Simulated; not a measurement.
The numbers below are computed, except where a source is named.
The polonium ion Po54+, 30 electrons, occupied as [Ne] 3s2 3p5 3d10 4s2 4f1 (not the ground configuration). Code: a radial shooting solver on a logarithmic mesh with Libxc functionals. Model: scalar-relativistic Kohn-Sham, SCAN, spin-unpolarised, spherical densities, finite nucleus; meta-GGA in the generalised Kohn-Sham scheme; Fermi nuclear charge, rms radius 5.5628 fm.

Radial electron density D(r) = 4 pi r^2 rho(r):

```
   r/bohr * D(r) (the largest magnitude, 153, reaches the edge; | marks zero)
0.0007593 |  *
0.0009576 |    *
 0.001217 |      *
 0.001535 |        *
 0.001952 |           *
 0.002461 |               *
 0.003129 |                    *
 0.003946 |                          *
 0.005016 |                               *
 0.006326 |                                    *
 0.008042 |                                        *
  0.01014 |                                         *
  0.01289 |                                        *
  0.01626 |                                     *
  0.02067 |                                   *
  0.02607 |                                      *
  0.03314 |                                             *
  0.04179 |                                                     *
  0.05312 |                                                      *
    0.067 |                                               *
  0.08517 |                                        *
   0.1083 |                                          *
   0.1365 |                                              *
   0.1736 |                                     *
   0.2189 |                    *
   0.2783 |         *
   0.3509 |    *
   0.4461 | *
   0.5626 *
   0.7153 *
    0.902 *
```

D(r) has 3 maxima, at r = 0.00998, 0.0483, 0.133 bohr, and minima at 0.0205, 0.0908 bohr, inside which lie 1.91, 11.18 electrons.

The calculation behind this took 0.15 s of wall time on one thread (processor not recorded).
